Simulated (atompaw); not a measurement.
## Pseudopotential generation for Ir (Z = 77): PAW (atompaw), PBE, scalar-relativistic.

iridium (Ir), PAW, made with atompaw 4.2.0.5 (PBE, scalar-relativistic). Core [Xe] 4f14, reference 5d7 6s1 6p0 (charge +1). Waves: 6s (bound): rc 2.35 bohr; 6s channel at -0.25 Ry: rc 2.70 bohr; 6p (bound, empty): rc 2.70 bohr; 6p channel at 1.9 Ry: rc 2.70 bohr; 5d (bound): rc 2.70 bohr; 5d channel at -0.05 Ry: rc 2.70 bohr. Local part: troulliermartins scheme with l = 3 at 0 Ry, radius 2.15 bohr. Core correction: smooth core density matched at 1.95 bohr. Augmentation charge: sinc compensation charge, radius 2.65 bohr; PAW radius 2.70 bohr; waves and projectors: custom rrkj gramschmidtortho.

Question: Does this generation succeed?

Answer: No. atompaw 4.2.0.5 stopped with "atompaw: The overlap operator has at least one negative eigenvalue!": the overlap operator built from these waves and projectors is not positive definite.

Time and hardware: the atompaw run behind this lasted 13 s of wall time on one thread (processor not recorded).
